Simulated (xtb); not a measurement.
CH, charge +1, singlet, at a GFN2-xTB geometry (a state made from the parent by changing its charge). Base run: GFN2-xTB (xtb).

The xtb input:
```
$ xtb mol.xyz --gfn 2 --chrg 1 --json

# file mol.xyz
2

C     -0.00000000    -0.00000000    -0.17147693
H      0.00000000     0.00000000     1.02886157
```

The base run was repeated with changes; each row names its change, and settings that it needs were set with it.

```csv
change,ΔE vs base (kJ/mol),HOMO-LUMO gap (eV),G_solv (kcal/mol),SCF cycles
base,0.00,0.51,-,10
acc = 0.1,0.00,0.51,-,10
gbsa = chcl3,-303.3,0.49,-72.86,10
acc = 0.0001,0.00,0.51,-,13
file = coord,0.00,0.51,-,10
alpb = cs2,?,?,?,10
```

Question: What belongs in the gaps?

Answer: 
- alpb = cs2, ΔE vs base (kJ/mol): -236.5
- alpb = cs2, HOMO-LUMO gap (eV): 0.50
- alpb = cs2, G_solv (kcal/mol): -56.61

ALPB and GBSA are two models with their own fitted parameters for each solvent, which aren't always the measured dielectric constant.
